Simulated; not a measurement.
## Ligand exchange: SiH2(SiH3)Br + C2HClF4 → SiH2(SiH3)F + C2HBrClF3

Gas-phase species: SiH2(SiH3)Br, singlet; C2HClF4 `FC(Cl)C(F)(F)F`, singlet; SiH2(SiH3)F, singlet; C2HBrClF3 (1-bromo-2-chloro-1,1,2-trifluoroethane) `FC(Cl)C(F)(F)Br`, singlet. The partners trade Br for F: Si–Br and C–F bonds give way to Si–F and C–Br.

Shapes, held fixed at every level: PBE0-D4/def2-TZVP. Flexible molecules stand in one conformer, not always the lowest. Programs: an electronic-structure code. The zero-point and thermal change to 298 K, harmonic and unscaled (PBE0-D4/def2-TZVP), is -2.1 kJ/mol.

| level | kind | ΔH(298 K) (kJ/mol) | less CCSD(T)/def2-TZVPP |
| --- | --- | --- | --- |
| SPW92/def2-TZVPP | LDA | +10.2 | +5.7 |
| BHLYP-D4/def2-TZVPP | global hybrid | +11.1 | +6.6 |
| r2SCAN0-D4/def2-TZVPP | global hybrid | +15.7 | +11.2 |
| wB97X-V/def2-TZVPP | range-separated hybrid | +9.1 | +4.6 |
| B2PLYP/def2-TZVPP | double hybrid | +1.6 | -2.9 |
| MP2/def2-TZVPP | perturbation theory | -1.2 | -5.7 |
| CCSD(T)/def2-TZVPP | coupled cluster or CI | +4.5 | 0.0 |

The highest level, CCSD(T)/def2-TZVPP, gives ΔH(298 K) = +4.5 kJ/mol; the levels span -1.2 to +15.7. They disagree on the sign: 6 of 7 are positive. The column of differences is taken from that level and isn't an error. No measured value is set beside it here. Relativity is left out for Br. Outer-core shells of Br are correlated, in sets that cover them unevenly.

Cost: 28 timed runs behind this (inputs of 8 atoms) took 0.9 s to 4 min of wall time each (median 7.3 s), on 2 to 4 threads of AMD EPYC 7R13 or Intel Xeon at 2.7 GHz (where recorded), plus one NVIDIA H100 GPU for 2 of the runs. Some hosts and some GPUs were shared, and the program was a development build.
